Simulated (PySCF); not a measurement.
Al(F)2(Cl)(SH2) (AlClF2H2S), SMILES S.[F][Al]([F])[Cl] (of its parts, which are bonded in the computed structure), neutral, multiplicity 1.

Geometry: PBE0-D3(BJ)/def2-SVP. The structure was generated by enumeration; whether it is a known compound was not checked.

Two levels are set side by side: PBE/def2-TZVP (PySCF) and B3LYP/def2-TZVP (PySCF). Same geometry, gas phase. Differences are taken from unrounded values.

| quantity | B3LYP | PBE | PBE minus B3LYP |
|---|---|---|---|
| orbital gap (eV) | 7.43 | 5.53 | -1.89 |
| highest occupied level (eV) | -8.86 | -7.69 | 1.17 |
| lowest empty level (eV) | -1.44 | -2.16 | -0.73 |
| dipole moment (D) | 4.72 | 4.65 | -0.06 |
| mean polarisability (bohr³) | 51.7 | 53.9 | 2.2 |

Without exact exchange PBE keeps part of each electron's self-repulsion, which lifts occupied levels and narrows the gap. PBE's more diffuse valence density responds more strongly to a field. Differences between two approximate levels are no errors against the true value.

Rough cost on one machine, each run with all the roots and properties that it gave: B3LYP against PBE within a factor of 2.
